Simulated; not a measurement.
Si(amdMe)2 (C₈H₁₈N₄Si). Total charge 0; singlet. Geometry PBE-D4/def2-SVP, basis def2-TZVP.

```
atom    x (Å)    y (Å)    z (Å)
 Si1  -0.2088  -0.7222  -0.9403
  N2  -1.7640  -0.9439   0.4719
  C3  -3.1716  -1.2312   0.5381
  C4  -0.8593  -1.4124   1.3243
  C5  -1.1203  -2.1700   2.5948
  N6   0.3663  -1.2053   0.8043
  C7   1.6223  -1.5113   1.4296
  H8  -3.4118  -2.3168   0.6350
  H9  -3.6587  -0.8779  -0.3935
 H10  -3.6737  -0.7067   1.3853
 H11  -1.0126  -3.2639   2.4259
 H12  -2.1409  -1.9825   2.9772
 H13  -0.3915  -1.8891   3.3806
 H14   2.4381  -1.2506   0.7291
 H15   1.7328  -2.5890   1.6948
 H16   1.7904  -0.9205   2.3602
 N17   1.5892   0.3400  -1.2581
 C18   2.8721   0.1903  -1.8904
 C19   0.8722   1.4581  -1.2650
 C20   1.3042   2.8063  -1.7668
 N21  -0.3776   1.1677  -0.8533
 C22  -1.4536   2.1000  -0.6658
 H23   2.9074   0.5559  -2.9442
 H24   3.1410  -0.8854  -1.9160
 H25   3.6847   0.7142  -1.3335
 H26   0.9404   2.9711  -2.8047
 H27   2.4059   2.9037  -1.7721
 H28   0.8809   3.6167  -1.1412
 H29  -2.3535   1.5405  -0.3473
 H30  -1.7144   2.6661  -1.5908
 H31  -1.2354   2.8479   0.1318
```

```json
{"run": "A", "HOMO (eV)": "-3.63", "LUMO (eV)": "-0.57"}
{"run": "B", "HOMO (eV)": "-4.63", "LUMO (eV)": "0.21"}
{"run": "C", "HOMO (eV)": "-3.86", "LUMO (eV)": "-0.51"}
{"run": "D", "HOMO (eV)": "-4.49", "LUMO (eV)": "-0.01"}
{"run": "E", "HOMO (eV)": "-3.76", "LUMO (eV)": "-0.69"}
```

B3LYP takes the VWN-RPA correlation. Single mean-field runs in def2-TZVP are fitted with def2-universal-jkfit.

Question: The runs used B3LYP, BLYP, PBE, PBE0, r2SCAN. Estimate which is which.

Answer: A BLYP (0 % exact exchange); B PBE0 (25 % exact exchange); C r2SCAN (0 % exact exchange); D B3LYP (20 % exact exchange); E PBE (0 % exact exchange). Exact exchange lowers occupied and raises empty levels; among semilocal functionals meta-GGAs tend to open the gap a little, and such runs are hard to tell apart. The gap grows from 3.06 eV (PBE) to 4.84 eV (PBE0).

Cost: 5 timed runs behind this (inputs of 31 atoms) took 5.5 to 8.5 s of wall time each (median 6.5 s), on one NVIDIA H100 GPU, with 2 threads of AMD EPYC 7R13. For example: PBE-D4/def2-TZVP single point, 6.5 s. Launch command: `dft run in.yaml --threads 2 --pin off --events-out ev --progress --plain --max-ram 32768MiB --backend cuda --devices 0, --max-vram 18GiB`. The hosts and some GPUs were shared with other jobs. The program was a development build.
